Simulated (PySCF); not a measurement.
# From computed data to an observable: chemical shift, span and skew from a shielding tensor

Ga(F)(Cl)2(SH2) (Cl2FGaH2S), SMILES S.[F][Ga]([Cl])[Cl] (of its parts, which are bonded in the computed structure), neutral, multiplicity 1. Atoms are numbered in the order given.

```xyz
7

Ga     0.2685    -0.2734     0.0000
F     -0.1983    -1.9732     0.0000
Cl     0.9727     0.5182    -1.8764
Cl     0.9727     0.5182     1.8764
S     -2.1582     0.5735     0.0000
H     -2.5393    -0.2799     0.9813
H     -2.5393    -0.2799    -0.9813
```
Charge 0, spin multiplicity 1.

The structure is a stationary point at B3LYP-D3(BJ)/def2-SVP. The geometry has at least one imaginary mode, so it is a saddle point at that level. The structure was generated by enumeration; whether it is a known compound was not checked.

GIAO shieldings from B3LYP/pcSseg-1 (PySCF), non-relativistic, no solvent. The symmetric part of the tensor of F2 has the principal values 222.1, 288.4, 368.7 ppm. The same nucleus in CFCl3 has σ = 161.7 ppm at this level (PySCF, at its B3LYP-D3(BJ)/def2-TZVP geometry). Without spin–orbit terms, shifts of atoms bonded to Cl or Br come out too high.

Question: Work out the isotropic shielding, the ¹⁹F shift against CFCl3, the span and the skew.

Answer: 
σ(iso) = (σ11 + σ22 + σ33)/3 = 293.1 ppm. δ = σ(ref) − σ(iso) = 161.7 − (293.1) = -131.4 ppm.
Span Ω = σ33 − σ11 = 146.6 ppm. Skew κ = 3(σ(iso) − σ22)/Ω = 0.10. Tumbling in solution averages the tensor to δ; in a static solid the shielding alone would spread this spin-1/2 line over Ω.
